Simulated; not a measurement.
# Relative energy of two structures of CH4GaNaSi

Structure a: a singlet given by its coordinates. Structure b: a singlet given by its coordinates. Both are isolated molecules in the gas phase, relaxed with PBE0-D3(BJ)/def2-SVP.

a (Å):

```xyz
8

C    -0.4947    1.0195    0.2906
Ga    1.4125    1.2244    1.0375
Na   -1.1396    1.6889   -3.7286
Si    0.1291    0.7142   -1.4795
H     0.5383   -0.7463   -1.4949
H    -1.0975    1.9375    0.3932
H    -1.0611    0.1697    0.7043
H     1.5569    1.3265   -1.3782
```

Close contacts (Å): C1–Ga2 2.06, C1–Si4 1.90, Ga2–Si4 2.87, Na3–Si4 2.76, C1–H6 1.10, C1–H7 1.10, Si4–H5 1.52, Si4–H8 1.56.

b (Å):

| atom | x (Å) | y (Å) | z (Å) |
| --- | --- | --- | --- |
| C | -0.9320 | 1.5675 | -1.4075 |
| Ga | 2.6121 | -0.4107 | -0.4715 |
| Na | -0.5237 | 2.4857 | 0.7314 |
| Si | 0.3386 | 0.3210 | -1.0514 |
| H | -1.9578 | 1.1698 | -1.4419 |
| H | -0.7274 | 2.2325 | -2.2586 |
| H | -0.2794 | -0.7845 | -0.1893 |
| H | 1.2395 | 0.8416 | 0.3336 |

Close contacts (Å): C1–Na3 2.36, C1–Si4 1.82, Ga2–Si4 2.46, Na3–Si4 2.93, C1–H5 1.10, C1–H6 1.10, Ga2–H8 2.02, Si4–H7 1.53, Si4–H8 1.73.

**Question.** Which of the two would you expect CCSD(T)/def2-SVP + ΔMP2/def2-TZVPP electronic energies to favour?

**Answer.** Structure a; the calculation gives E(b) − E(a) = +0.745 eV.

How the difference moves with the method:

```csv
level,geometry,E(b) − E(a) (eV),departure from the last row (eV),"job, with rough time for the two"
PBE0-D3(BJ)/def2-SVP,PBE0-D3(BJ)/def2-SVP,+0.738,−0.007,"optimisation, 56 s"
HF/def2-SVP,PBE0-D3(BJ)/def2-SVP,+0.976,+0.232,part of the CCSD(T) run
MP2/def2-SVP,PBE0-D3(BJ)/def2-SVP,+0.853,+0.108,part of the CCSD(T) run
CCSD(T)/def2-SVP,PBE0-D3(BJ)/def2-SVP,+0.821,+0.077,single point
CCSD(T)/def2-SVP + ΔMP2/def2-TZVPP,PBE0-D3(BJ)/def2-SVP,+0.745,,"single point, 22 s"
```

None of the levels shown reverses the order. The largest departure from CCSD(T)/def2-SVP + ΔMP2/def2-TZVPP is that of HF/def2-SVP, 0.232 eV. Levels run at GFN2-xTB geometries aren't shown. The last row adds to CCSD(T) the change of the MP2 difference between the two basis sets, here −0.077 eV.

With harmonic frequencies from PBE0-D3(BJ)/def2-SVP (ideal gas, rigid rotor, one conformer each, 298.15 K, 1 atm): on the last row, ΔE + ΔZPE = +0.698 eV. A mode under 50 cm⁻¹ makes harmonic enthalpies and free energies unreliable, so none is given.

The correlated steps freeze 16 core orbitals; the filled d shell of Ga is correlated; the last core shell of Na is correlated, in a basis made for valence electrons. Codes used: unnamed code; the last row on 2 threads of Arm Neoverse V2 on a shared host.
